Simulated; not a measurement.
Lr+, 102 electrons, occupied as [Rn] 5f14 7s2.

Method: Dirac Kohn-Sham, RPBE, spin-unpolarised, spherical densities, point nucleus; computed with a radial shooting solver on a logarithmic mesh with Libxc functionals.

Energy parts (Ry):
total: -75572.7032
kinetic: 100516.1965
electron-nucleus: -202508.0246
Hartree: 27611.6759
exchange-correlation: -1192.5510

Orbitals (lengths in bohr, moments of r in powers of bohr; <r^-3> diverges for s and p1/2):
| orbital | occ. | eigenvalue (Ry) | <r^-3> | small-component weight |
|---|---|---|---|---|
| 1s1/2 | 2 | -11308.53 | - | 1.68e-01 |
| 2s1/2 | 2 | -2209.494 | - | 4.06e-02 |
| 2p1/2 | 2 | -2135.885 | - | 4.07e-02 |
| 2p3/2 | 4 | -1632.718 | 53690 | 3.25e-02 |
| 3s1/2 | 2 | -577.2234 | - | 1.41e-02 |
| 3p1/2 | 2 | -544.2045 | - | 1.41e-02 |
| 3p3/2 | 4 | -424.8511 | 14010 | 1.16e-02 |
| 3d3/2 | 4 | -375.8734 | 2522 | 1.15e-02 |
| 3d5/2 | 6 | -353.5728 | 1800 | 1.10e-02 |
| 4s1/2 | 2 | -156.6966 | - | 5.34e-03 |
| 4p1/2 | 2 | -141.4278 | - | 5.23e-03 |
| 4p3/2 | 4 | -108.5988 | 3935 | 4.30e-03 |
| 4d3/2 | 4 | -85.40784 | 681.0 | 4.08e-03 |
| 4d5/2 | 6 | -79.70571 | 470.7 | 3.87e-03 |
| 4f5/2 | 6 | -49.15044 | 123.8 | 3.52e-03 |
| 4f7/2 | 8 | -47.53887 | 113.9 | 3.44e-03 |
| 5s1/2 | 2 | -37.07427 | - | 1.90e-03 |
| 5p1/2 | 2 | -30.69825 | - | 1.78e-03 |
| 5p3/2 | 4 | -21.98840 | 1036 | 1.42e-03 |
| 5d3/2 | 4 | -12.88972 | 155.4 | 1.19e-03 |
| 5d5/2 | 6 | -11.61929 | 105.0 | 1.11e-03 |
| 6s1/2 | 2 | -5.76760 | - | 4.65e-04 |
| 6p1/2 | 2 | -3.83518 | - | 3.74e-04 |
| 6p3/2 | 4 | -2.47362 | 147.3 | 2.49e-04 |
| 5f5/2 | 6 | -1.53201 | 15.79 | 6.37e-04 |
| 5f7/2 | 8 | -1.33715 | 13.99 | 6.03e-04 |
| 7s1/2 | 2 | -0.83363 | - | 5.79e-05 |
| 6d3/2 | 0 | -0.62235 | 8.471 | 9.02e-05 |
| 6d5/2 | 0 | -0.55753 | 5.113 | 7.60e-05 |
| 7p1/2 | 0 | -0.52097 | - | 3.55e-05 |
| 7p3/2 | 0 | -0.41206 | 12.55 | 2.58e-05 |

The highest occupied level is 7s1/2 at -11.342 eV. The density falls to 0.001 e/bohr^3 at r = 4.57 bohr. For comparison, the ionisation energy in NIST's Atomic Spectra Database is 14.54 eV (theoretical). In exact Kohn-Sham theory the highest level is minus the ionisation energy, but local and semilocal functionals leave it too shallow, through self-interaction and a potential that decays too fast; potentials with the right tail come closer. Summed over all electrons, <r^2> = 70.30 bohr^2, which gives a Langevin (diamagnetic) susceptibility term of -55.7 x 10^-6 cm^3/mol.

The run behind this took 0.23 s of wall time on one thread (processor not recorded).
